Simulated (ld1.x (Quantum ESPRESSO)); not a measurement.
Bk (Z = 97): ultrasoft pseudisation with LDA (PZ), fully relativistic reference atom.

```
Element                 : berkelium (Bk)
Generator               : ld1.x (Quantum ESPRESSO) 7.5
Type                    : ultrasoft
Functional              : LDA (PZ)
Relativity              : fully relativistic
Frozen core             : [Xe] 4f14 5d10
Valence charge          : 19
Reference configuration : 5f8 6s2 6p6 6d1 7s2 7p0
Partial waves           : 6s (bound): rcut 1.65, rcutus 1.80 bohr; 7s (bound): rcut 1.65, rcutus 1.80 bohr; 6p (bound): rcut 2.55, rcutus 2.90 bohr; 7p (bound, empty): rcut 2.55, rcutus 2.90 bohr; 6d (bound): rcut 2.20, rcutus 2.75 bohr; 6d channel at 1.75 Ry: rcut 2.20, rcutus 2.75 bohr; 5f (bound): rcut 0.95, rcutus 1.15 bohr; 5f channel at 1.6 Ry: rcut 0.95, rcutus 1.15 bohr
Local potential         : all-electron potential smoothed inside 1.05 bohr (lloc = -1)
Core correction         : Bessel-smoothed model core inside 1.00 bohr
Augmentation charge     : built from norm-conserving waves at rcut, not smoothed further
```

Open shells are filled in proportion to 2j + 1 (rel_dist='average').

All-electron outer shells of the reference configuration (LDA (PZ), scalar-relativistic, ld1.x):

| shell | level (eV) | outermost node (bohr) | outermost maximum (bohr) |
| --- | --- | --- | --- |
| 5p | -257.47 | 0.37 | 0.64 |
| 5d | -126.35 | 0.39 | 0.71 |
| 6s | -58.31 | 0.70 | 1.21 |
| 6p | -26.69 | 0.80 | 1.46 |
| 5f | -7.69 | 0.39 | 0.89 |
| 7s | -4.79 | 1.57 | 3.16 |
| 6d | -2.09 | 0.96 | 2.23 |
| 7p | -1.18 | 2.03 | 4.71 |

(1) Does this generation succeed?

## Answers

(1) No. ld1.x (Quantum ESPRESSO) 7.5 stopped with "chargeps: negative rho": the pseudo-density turned negative during the self-consistent test, most likely because a state had been found with a wrong node count and its wave set to zero before. Before that it printed "Warning: n=1, l=0 expected 0 nodes, found 1".

Time and hardware: the calculation behind this lasted 1.5 s of wall time on one thread (processor not recorded).
